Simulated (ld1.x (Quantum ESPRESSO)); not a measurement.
# carbon (C): TM pseudisation with PBE, scalar-relativistic reference atom.

* Element: carbon
* Generator: ld1.x (Quantum ESPRESSO) 7.5
* Type: norm-conserving Troullier–Martins (Kleinman–Bylander form)
* Functional: PBE
* Relativity: scalar-relativistic
* Frozen core: [He]
* Valence charge: 4
* Reference configuration: 2s2 2p0 (charge +2)
* Partial waves: 2s (bound): rc 1.10 bohr; 2p (bound, empty): rc 2.55 bohr; 3d channel at 0.5 Ry: rc 2.55 bohr
* Local potential: all-electron potential smoothed inside 1.10 bohr (lloc = -1)
* Core correction: Bessel-smoothed model core, default radius (core density twice the valence density)

All-electron outer shells of the reference configuration (PBE, scalar-relativistic, ld1.x):

| shell | level (eV) | outermost node (bohr) | outermost maximum (bohr) |
| --- | --- | --- | --- |
| 2s | -40.38 | 0.37 | 1.13 |
| 2p | -31.77 | – | 1.02 |

Calculated quality:

```
Cutoffs needed           : 40 Ry and 100 Ry (the cutoffs (Ry, on a coarse ladder) from which the occupation-weighted sum of valence levels, in a spherical-Bessel basis at the reference potential, stays within 10 and 1 mRy of its value at 400 Ry)
Ghost test               : no extra level below or beside the all-electron valence levels (s, p, d, f tested) (spherical-Bessel basis up to 400 Ry, 20 bohr box)
Largest excitation error : +1177 meV (all-electron minus pseudo) for 2s0 2p4, out of 7 test configurations
```

Generation and tests took about 1.4 s on one core of a shared server CPU.
